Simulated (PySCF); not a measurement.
Species: 4-methoxyphenylboronic acid, C₇H₉BO₃.
Cartesian coordinates in Å at the PBE0-D3(BJ)/def2-SVP level; atoms count from 1:
```xyz
20
C7H9BO3 angstrom
C      3.5283   -0.3735   -0.8501
O      2.5046   -1.2241   -0.4164
C      1.2709   -0.7157   -0.2390
C      0.2792   -1.6166    0.1776
C     -1.0186   -1.1767    0.3784
C     -1.3855    0.1673    0.1756
B     -2.8651    0.6241    0.4009
O     -3.3229    1.8840    0.1287
O     -3.7560   -0.2808    0.8899
C     -0.3754    1.0456   -0.2316
C      0.9384    0.6290   -0.4417
H      3.3010    0.0737   -1.8342
H      3.7214    0.4393   -0.1276
H      4.4315   -0.9895   -0.9411
H      0.5624   -2.6596    0.3327
H     -1.7832   -1.8871    0.7021
H     -2.6528    2.4571   -0.2523
H     -4.6345    0.1043    0.9772
H     -0.5971    2.1069   -0.3928
H      1.6898    1.3527   -0.7584
```

Theory: PBE0-D3(BJ)/def2-SVP geometry optimisation, gas phase (PySCF 2.14.0).

Take the most abundant isotopes and a rigid rotor. The values belong to one conformer with, in the numbering `[CH3:1][O:2][c:3]1[cH:4][cH:5][c:6]([B:7]([OH:8])[OH:9])[cH:10][cH:11]1`, C1–O2–C3–C4 179°, C6–B7–O8–H 2°, C6–B7–O9–H -179°.

(1) What are A, B and C (MHz)?

(2) Classify the top.

(3) Is it planar, by Δ = Ic − Ia − Ib?

(4) Give the other two planar moments, Paa and Pbb, and the rms extents of the mass along the axes.

(5) Which lines would a microwave search look for?

Results:

(1) Ia = 151.87, Ib = 938.36, Ic = 1086.48 u·Å²; 505379 MHz·u·Å²/I gives A = 3328, B = 538.6, C = 465.2 MHz.

(2) A near-prolate asymmetric top. Ray's parameter κ = (2B − A − C)/(A − C) = -0.949; −1 is the prolate and +1 the oblate limit.

(3) Not planar: Δ = Ic − Ia − Ib = -3.75 u·Å². For a rigid frame Δ = −2 Σ m c², so Σ m c² = 1.87 u·Å² lies off the ab plane: 1.67 from hydrogen and 0.21 from heavier atoms. The atom farthest from that plane is 0.91 Å away.

(4) Paa = Σ m a² = (Ib + Ic − Ia)/2 = 936.49 and Pbb = Σ m b² = (Ia + Ic − Ib)/2 = 150.00 u·Å². With the mass M = 152.06 u, the rms extents √(P/M) along a, b and c are 2.48, 0.99, 0.11 Å.

(5) The dipole components are |μa| = 1.35 D, |μb| = 2.32 D, |μc| = 0.15 D. The squared components, which scale the intensities, stand as 0.34 : 1.00 : 0.00 (a : b : c). Some lines, for components of 0.1 D or more:

| type | branch | J(Ka,Kc) | MHz | lower level (cm⁻¹) |
| --- | --- | --- | --- | --- |
| a | Q | 3(1,2) ← 3(1,3) | 441 | 0.288 |
| a | R | 2(1,2) ← 1(1,1) | 1934 | 0.127 |
| b | R | 5(0,5) ← 4(1,4) | 2514 | 0.417 |
| a | R | 3(1,3) ← 2(1,2) | 2900 | 0.191 |
| a | R | 4(3,1) ← 3(3,0) | 4018 | 1.049 |
| a | R | 5(2,4) ← 4(2,3) | 5015 | 0.712 |
| a | R | 5(2,3) ← 4(2,2) | 5044 | 0.713 |
| b | R | 3(1,3) ← 2(0,2) | 5617 | 0.100 |
| b | R | 4(1,4) ← 3(0,3) | 6477 | 0.201 |
| b | R | 3(2,2) ← 2(1,1) | 11378 | 0.198 |
| b | R | 3(2,1) ← 2(1,2) | 11606 | 0.191 |
| b | R | 5(2,4) ← 4(1,3) | 13128 | 0.441 |
| c | Q | 4(3,2) ← 4(2,2) | 14112 | 0.713 |
| c | Q | 3(3,1) ← 3(2,1) | 14123 | 0.578 |
| c | R | 3(3,1) ← 2(2,1) | 17141 | 0.477 |
| b | R | 4(4,0) ← 3(3,1) | 23796 | 1.049 |
| b | Q | 5(5,0) ← 5(4,1) | 25429 | 2.010 |

No frequency check. No vibrational averaging or centrifugal distortion is included, and the geometry carries the error of its method. A rigid rotor knows nothing of internal rotation, which can split or shift real lines. Quadrupole hyperfine structure (11B) is left out.

Timing: the PBE0-D3(BJ)/def2-SVP geometry optimisation behind this (20 atoms in its input) took 2.9 min (wall time) on one thread of Arm Neoverse V2, with a peak memory of 0.87 GiB. The host was shared with other jobs.
